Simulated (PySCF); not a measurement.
Frontier orbitals and the lowest excitations

(Me2In-mu-CCH)2, C8H14In2.
Geometry (PBE0-D3(BJ)/def2-SVP, Å), atoms numbered from 1 in this order:
```xyz
24
C8H14In2 angstrom
In    -0.9393    1.2574    0.4489
C     -1.2968    1.1608    2.5695
C     -1.4578    2.4731   -1.2498
C     -1.3680   -0.9313   -0.2925
C     -2.4246   -1.5371   -0.4573
In     0.9274   -1.2626   -0.4552
C      1.4150   -2.4642    1.2637
C      1.3353   -1.2103   -2.5691
C      1.3607    0.9298    0.2509
C      2.3754    1.6015    0.4225
H     -0.8635    0.2286    2.9576
H     -0.8224    2.0140    3.0752
H     -2.3753    1.1712    2.7821
H     -1.0862    3.4993   -1.1181
H     -0.9992    2.0368   -2.1477
H     -2.5492    2.4998   -1.3804
H     -3.3508   -2.0674   -0.6044
H      1.0344   -1.9645    2.1653
H      2.5042   -2.5841    1.3540
H      0.9498   -3.4568    1.1806
H      2.4163   -1.1200   -2.7482
H      0.8260   -0.3400   -3.0057
H      0.9652   -2.1234   -3.0569
H      3.2657    2.1887    0.5751
```

Theory: TDDFT CAM-B3LYP/def2-SVPD, vertical, gas phase, core orbitals frozen in the response, def2 core potentials past Kr (PySCF 2.14.0, density-fitted response routines). Spin–orbit coupling is left out.

Frontier orbitals with the atoms that hold most of them (Löwdin shares over 4%, at most four atoms; ? is withheld):

| orbital | ε (eV) | atoms |
| --- | --- | --- |
| HOMO-3 | -9.43 | In1 12%, In6 12%, C3 10%, C8 10% |
| HOMO-2 | -9.04 | C10 16%, C5 16%, C9 15%, C4 15% |
| HOMO-1 | -8.61 | C3 17%, C2 17%, C8 12%, C7 12% |
| HOMO | -8.44 | ? |
| LUMO | ? | ? |
| LUMO+1 | 0.35 | In1 19%, In6 17%, C10 13%, C5 12% |
| LUMO+2 | 0.42 | In1 26%, In6 22%, C5 9%, C10 8% |

Question: Which atoms hold the HOMO, and with what shares?

Answer: C7 (bonded to In and 3 H) 14%; C8 (bonded to In and 3 H) 14%; C2 (bonded to In and 3 H) 9%; C3 (bonded to In and 3 H) 9%.

Question: Give the leading atoms of the LUMO.

Answer: C9 (bonded to C and 2 In) 14%; C4 (bonded to C and 2 In) 13%; C10 (bonded to C and H) 13%; C5 (bonded to C and H) 13%.

Question: What is the LUMO energy, and the HOMO–LUMO gap?

Answer: ε(LUMO) = -0.05 eV; the gap is 8.39 eV (0.3083 hartree).

Question: The HOMO–LUMO gap is 8.39 eV. Where does the response calculation put the lowest singlet, and from which orbitals?

Answer: S1 is at 5.09 eV (f = 0.0000), 3.30 eV below the gap, made of HOMO→LUMO (45%), HOMO-4→LUMO+1 (20%), HOMO-5→LUMO (20%). Without the coupling terms of the response equations the lowest excitation would equal the gap.

Next come S2 at 5.13 eV (f 0.0000), HOMO-4→LUMO (43%), HOMO→LUMO+1 (22%), HOMO→LUMO+2 (12%); S3 at 5.87 eV (f 0.0000), HOMO-2→LUMO (59%), HOMO→LUMO+4 (11%); S4 at 6.01 eV (f 0.050), HOMO-1→LUMO (86%); S5 at 6.03 eV (f 0.098), HOMO-2→LUMO+1 (27%), HOMO-6→LUMO (23%), HOMO-4→LUMO+4 (16%).

Löwdin shares depend on the basis, the more so with diffuse functions.

On an AMD EPYC 9R45 with 2 threads, shared host with 96 logical CPUs at a one-minute load of 18, this took 76 s wall, 2.9 min CPU (grids of density and orbitals included) and 2.9 GiB of memory at its peak.

One conformer stands for the species.
